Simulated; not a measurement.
A nudged elastic band was laid between two geometries of AlClFH3OSi + H2 (10 atoms, charge 0, multiplicity 1).

Level of theory: RKS PBE0-D4/def2-SVP.

- movable images: 5
- climbing image: yes
- spring: 5.0 eV/Å²
- optimiser: quadratic models (default)
- start path: through a guess of the saddle point
- force threshold: 0.03 eV/Å
- iteration limit: 60
- end points: relaxed

First end point:

```xyz
10
Properties=species:S:1:pos:R:3
Al -0.176 0.053 0.185
O -0.733 -0.209 1.749
Si -1.429 -0.675 3.171
H -2.466 -1.722 2.922
H -0.391 -1.228 4.093
H -2.074 0.505 3.822
F 1.428 -0.176 -0.161
Cl -1.488 0.282 -1.420
H -0.010 2.224 0.195
H 0.054 2.068 0.945
```

Last end point:

```xyz
10
Properties=species:S:1:pos:R:3
Al -0.280 0.906 0.081
O -0.109 0.207 1.894
Si -1.375 -0.452 2.883
H -1.774 -1.784 2.367
H -0.769 -0.572 4.236
H -2.454 0.559 2.843
F 1.103 0.076 -0.410
Cl -2.138 -0.037 -0.404
H -0.230 2.478 0.118
H 0.743 -0.257 1.894
```

Task: Which bonds break or form, and what moves?

Result: Bonds broken: H9–H10. Bonds formed: Al1–H9, O2–H10. AlClFH3OSi + H2 becomes AlClFH5OSi.

Task: Give the energies along the band, and the barrier.

Result: The forces met the threshold. The highest image is number 3 of 0 to 6, 86.6 kJ/mol above the first end and 77.2 kJ/mol above the last; the last end lies 9.4 kJ/mol above the first. A vibrational analysis at the climbing image gives one clearly imaginary mode, 1201i cm⁻¹: a first-order saddle point. The orbitals stay closed-shell, which can raise the energy where a bond breaks towards radicals; this wasn't checked here.

```csv
image,path coordinate (Å),energy (kJ/mol),H9–H10 (Å),Al1–H9 (Å),O2–H10 (Å)
0,0.00,0.0,0.77,2.18,2.54
1,0.96,0.1,0.77,2.17,2.51
2,1.92,4.0,0.77,2.12,2.17
3,2.88,86.6,1.09,1.73,1.22
4,4.12,21.0,2.33,1.59,0.97
5,5.36,11.0,3.08,1.58,0.97
6,6.60,9.4,3.40,1.57,0.97
```

Task: What is the geometry of the highest image?

Result: 
```xyz
10
Properties=species:S:1:pos:R:3:forces:R:3
Al -0.131 0.437 0.016 0.00 0.00 0.00
O -0.492 0.177 1.785 -0.01 0.00 0.00
Si -1.390 -0.565 3.014 0.00 0.00 0.00
H -1.802 -1.905 2.515 0.00 0.00 0.00
H -0.524 -0.685 4.219 0.00 0.00 0.00
H -2.581 0.274 3.319 0.00 0.00 0.00
F 1.189 -0.400 -0.541 0.00 0.00 0.00
Cl -1.824 0.576 -1.206 0.00 0.00 0.00
H 0.322 1.922 0.788 0.00 0.00 0.00
H -0.050 1.293 1.592 0.00 -0.01 0.00
```

Task: What are the harmonic wavenumbers there?

Result: 1201i, 25, 45, 105, 187, 203, 305, 419, 488, 588, 719, 731, 865, 901, 939, 953, 1000, 1139, 1215, 1740, 1970, 2261, 2270, 2276 cm⁻¹.

Run time: 7.7 min on 2 threads of Arm Neoverse V1, on a shared host, peak memory 0.24 GiB.
